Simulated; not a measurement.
Computed with an electronic-structure code on PBE0-D4/def2-TZVP structures; ΔE is electronic, products minus reactants. CCSD(T)/CBS adds triple-zeta CCSD(T) − MP2 to the extrapolated MP2 energy (def2 sets, frozen cores). This one scheme is used for every species. Functionals use def2-TZVPP. Each species was taken in one conformer, which may not be the lowest.

`[F][AlH][NH]C[SiH3]` + CH₃SH → `C[S][AlH][F]` + `NC[SiH3]`  (ligand exchange at the Al–N bond)

Task: Is it downhill or uphill in electronic energy at CCSD(T)/CBS, and by how much? (Best estimate.)

Result: the program gave: Downhill: ΔE = -3.0 kcal/mol.

Task: What do these levels give: LDA (SPW92), BLYP-D4, BHLYP-D4, CAM-B3LYP-D4, revPBE, r2SCAN, CAM-B3LYP, CCSD(T)/def2-SVP, CCSD/def2-TZVPP, MP2/def2-QZVPP, SCS-MP2/def2-QZVPP, HF/CBS(def2)? (Estimate.)

Result: the program gave: LDA (SPW92) -3.0, BLYP-D4 -1.6, BHLYP-D4 -2.2, CAM-B3LYP-D4 -1.3, revPBE -4.4, r2SCAN -3.4, CAM-B3LYP -1.5, CCSD(T)/def2-SVP -1.0, CCSD/def2-TZVPP -2.0, MP2/def2-QZVPP -2.8, SCS-MP2/def2-QZVPP -2.2, HF/CBS(def2) -2.4 kcal/mol.

Largest T1 diagnostic among the species: 0.012.

At CCSD(T), def2-SVP lies +2.0 kcal/mol from the extrapolated value and def2-TZVPP +0.8 kcal/mol. Leaving LDA and LC-ωPBE aside and taking each functional with its dispersion term where it has one, the values, not all of them listed here, spread over 2.9 kcal/mol, from HSE06-D4 to CAM-B3LYP-D4. LDA lies +1.1 kcal/mol from PBE without D4.

Wall-clock times of runs on species here (6 to 12 atoms): BLYP-D4/def2-TZVPP single point (4 runs), 0.3 to 1.7 s each; PBE0-D4/def2-TZVP vibrational analysis (4 runs), 7.5 s to 2.3 min each. They ran on 2 to 4 threads of Arm Neoverse V2 or Intel Xeon 6975P-C (where recorded). Some hosts were shared with other jobs. The program was a development build.
